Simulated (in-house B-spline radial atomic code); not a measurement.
# Bk7+: [Rn] 5f4

All numbers are computed (Dirac-Kohn-Sham PBE0, spherical fractional occupations, exact exchange averaged over the configuration; Fermi nucleus of rms radius 5.81532 fm) with a radial B-spline atomic code at the basis-set limit, not measured.

Effective charges: Z_r = [3n² - l(l+1)]/(2<r>) from the radius, Z_e = n√(-2ε) from the energy, and Slater's rules. Values are occupation-weighted means over j. An effective charge above Z reflects the relativistic contraction of the inner shells.

```json
{"shell": "1s", "electrons": "2", "ε (eV)": "-132020", "<r> (bohr)": "0.0126", "Z_r": "119.01", "Z_e": "98.51", "Slater": "96.70"}
{"shell": "2s", "electrons": "2", "ε (eV)": "-25303", "<r> (bohr)": "0.05202", "Z_r": "115.33", "Z_e": "86.25", "Slater": "92.85"}
{"shell": "2p", "electrons": "6", "ε (eV)": "-21135", "<r> (bohr)": "0.04907", "Z_r": "101.90", "Z_e": "78.83", "Slater": "92.85"}
{"shell": "3s", "electrons": "2", "ε (eV)": "-6599.1", "<r> (bohr)": "0.1358", "Z_r": "99.45", "Z_e": "66.07", "Slater": "85.75"}
{"shell": "3p", "electrons": "6", "ε (eV)": "-5431.6", "<r> (bohr)": "0.1401", "Z_r": "89.21", "Z_e": "59.94", "Slater": "85.75"}
{"shell": "3d", "electrons": "10", "ε (eV)": "-4292.5", "<r> (bohr)": "0.1295", "Z_r": "81.08", "Z_e": "53.29", "Slater": "75.85"}
{"shell": "4s", "electrons": "2", "ε (eV)": "-1824.5", "<r> (bohr)": "0.2935", "Z_r": "81.76", "Z_e": "46.32", "Slater": "69.25"}
{"shell": "4p", "electrons": "6", "ε (eV)": "-1436", "<r> (bohr)": "0.3159", "Z_r": "72.82", "Z_e": "41.09", "Slater": "69.25"}
{"shell": "4d", "electrons": "10", "ε (eV)": "-1013", "<r> (bohr)": "0.3296", "Z_r": "63.72", "Z_e": "34.51", "Slater": "57.85"}
{"shell": "4f", "electrons": "14", "ε (eV)": "-607.25", "<r> (bohr)": "0.3216", "Z_r": "55.98", "Z_e": "26.72", "Slater": "46.45"}
{"shell": "5s", "electrons": "2", "ε (eV)": "-500.5", "<r> (bohr)": "0.6009", "Z_r": "62.41", "Z_e": "30.33", "Slater": "39.35"}
{"shell": "5p", "electrons": "6", "ε (eV)": "-373.85", "<r> (bohr)": "0.6711", "Z_r": "54.39", "Z_e": "26.21", "Slater": "39.35"}
{"shell": "5d", "electrons": "10", "ε (eV)": "-230.42", "<r> (bohr)": "0.7764", "Z_r": "44.44", "Z_e": "20.58", "Slater": "25.85"}
{"shell": "6s", "electrons": "2", "ε (eV)": "-150.92", "<r> (bohr)": "1.245", "Z_r": "43.39", "Z_e": "19.98", "Slater": "15.85"}
{"shell": "6p", "electrons": "6", "ε (eV)": "-114.21", "<r> (bohr)": "1.447", "Z_r": "36.63", "Z_e": "17.38", "Slater": "15.85"}
{"shell": "5f", "electrons": "4", "ε (eV)": "-104.13", "<r> (bohr)": "1.011", "Z_r": "31.15", "Z_e": "13.83", "Slater": "17.95"}
```

The least bound orbital is 5f7/2 at -103.3 eV, while the most diffuse is 6p3/2 (<r> = 1.501 bohr against 1.019 bohr): energy order and size order differ.

Spin-orbit splittings of the orbital energies (j = l + 1/2 above j = l - 1/2 when positive): 2p 4997 eV, 3p 1170 eV, 3d 229.5 eV, 4p 314.3 eV, 4d 56.8 eV, 4f 15.41 eV, 5p 79.89 eV, 5d 12.27 eV, 6p 17.4 eV, 5f 1.989 eV.

For the 1s electron the small component carries 14.4 % of the norm, the zero-frequency Breit interaction raises the level by 616.6 eV, self-energy by 436.2 eV, and vacuum polarisation lowers it by 118 eV.

The density falls to 0.001 bohr⁻³ at 2.94 bohr; Σ<r²> = 37.076 bohr² gives, by the non-relativistic formula and without the paramagnetism of open shells, a Langevin diamagnetic susceptibility of -29.36×10⁻⁶ cm³/mol.

Timing: the run behind this took 5.9 s of wall time on one thread (processor not recorded).
